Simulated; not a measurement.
Species: neutral californium. Configuration: [Rn] 5f10 7s2 (the NIST ground configuration). Method: Dirac Kohn-Sham, BLYP, spin-unpolarised, spherical densities, finite nucleus; open shells are shared between the two j in proportion to 2j + 1; Fermi nuclear charge, rms radius 5.84 fm (estimated from 0.836 A^(1/3) + 0.57 fm); computed with a radial shooting solver on a logarithmic mesh with Libxc functionals.

Normalised radial functions P(r) = r R(r) (large component), r in bohr:

r           6p1/2    6p3/2    5f7/2
0.001858   0.0273   0.0045   0.0000
0.003003   0.0427   0.0104   0.0000
0.004892   0.0684   0.0236   0.0000
0.007905   0.1070   0.0494   0.0001
0.01278    0.1561   0.0933   0.0004
0.02081    0.1885   0.1472   0.0023
0.03363    0.1309   0.1560   0.0114
0.05436   -0.0786   0.0263   0.0487
0.08855   -0.2590  -0.1975   0.1663
0.1431     0.0277  -0.1007   0.3856
0.2313     0.3552   0.2949   0.4922
0.3767    -0.2689  -0.0458   0.0464
0.6088    -0.3490  -0.4354  -0.7280
0.9839     0.7383   0.4054  -0.9529
1.603      0.8587   0.8794  -0.6018
2.59       0.2781   0.4390  -0.2512
4.186      0.0276   0.0782  -0.0771
6.819      0.0005   0.0034  -0.0154
11.02      0.0000   0.0000  -0.0016

6p1/2: eigenvalue -33.949 eV, 4 radial nodes at r = 0.0468, 0.139, 0.322, 0.718 bohr, <r> = 1.46 bohr, 90 % of the charge inside 2.12 bohr. 6p3/2: eigenvalue -21.062 eV, 4 radial nodes at r = 0.0576, 0.161, 0.365, 0.816 bohr, <r> = 1.75 bohr, 90 % of the charge inside 2.55 bohr. 5f7/2: eigenvalue -3.035 eV, 1 radial node at r = 0.388 bohr, <r> = 1.24 bohr, 90 % of the charge inside 2.04 bohr.

Time and hardware: the run behind this took 0.22 s on one thread (processor not recorded).
